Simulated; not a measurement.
Species: Ni3+. Configuration: [Ar] 3d7 (the NIST ground configuration). Method: Dirac Kohn-Sham, AM05, spin-unpolarised, spherical densities, point nucleus; open shells fill j = l - 1/2 first; computed with a radial shooting solver on a logarithmic mesh with Libxc functionals.

Radial electron density D(r) = 4 pi r^2 rho(r):

r (bohr),D(r) (e/bohr)
0.002272,0.9675
0.002562,1.204
0.002888,1.495
0.003256,1.853
0.003672,2.290
0.00414,2.821
0.004668,3.464
0.005263,4.238
0.005934,5.163
0.006637,6.181
0.007483,7.457
0.008437,8.943
0.009513,10.65
0.01073,12.59
0.01209,14.76
0.01363,17.13
0.01537,19.68
0.01733,22.33
0.01954,24.99
0.02204,27.56
0.02484,29.90
0.02801,31.84
0.03158,33.24
0.03561,33.97
0.04015,33.97
0.04527,33.24
0.05104,31.91
0.05755,30.23
0.06489,28.56
0.07316,27.31
0.08183,26.87
0.09226,27.46
0.104,29.17
0.1173,31.76
0.1322,34.69
0.1491,37.16
0.1681,38.37
0.1895,37.70
0.2137,34.98
0.241,30.58
0.2717,25.42
0.3063,20.65
0.3454,17.32
0.3894,16.00
0.4391,16.53
0.495,18.11
0.5582,19.67
0.6293,20.25
0.7096,19.37
0.8,17.11
0.902,13.96
1.009,10.77
1.138,7.593
1.283,4.997
1.446,3.083
1.63,1.788
1.838,0.9748
2.073,0.4970
2.337,0.2341
2.635,0.1002
2.971,0.03808
3.35,0.01256

D(r) has 3 maxima, at r = 0.0377, 0.172, 0.624 bohr, and minima at 0.0818, 0.399 bohr, inside which lie 2.12, 10.82 electrons.

The calculation behind this took 0.09 s on one thread (processor not recorded).
